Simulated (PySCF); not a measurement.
C₂HCl₂, SMILES Cl[C]=CCl (connectivity only; charge and spin as stated), charge +1, multiplicity 1. Heavy atoms are numbered as in [Cl:1][C:2]=[CH:3][Cl:4]. Hydrogens are named by the atom that carries them.

The structure is a stationary point at PBE0-D3(BJ)/def2-SVP. The multiplicity is an assumed one; other spin states were not compared. The isomer is the one that the SMILES or the coordinates give; other isomers of the formula were not compared.

These are PBE0/pcSseg-2 (PySCF) values and carry that method's errors.

GIAO shieldings, no solvent; atoms alike by connectivity are averaged. δ = σ(ref) − σ: ³⁵Cl against HCl (σ = 943.3 ppm); ¹³C against TMS (σ = 186.1 ppm); ¹H against TMS (σ = 31.54 ppm), references at their B3LYP-D3(BJ)/def2-TZVP geometries, non-relativistic (without spin–orbit terms, shifts of atoms bonded to Cl or Br come out too high).

```csv
nucleus,atoms,count,δ (ppm)
³⁵Cl,Cl1,1,915.4
³⁵Cl,Cl4,1,92.5
¹³C,C2,1,458.8
¹³C,C3 (CH),1,103.1
¹H,H on C3,1,10.72
```
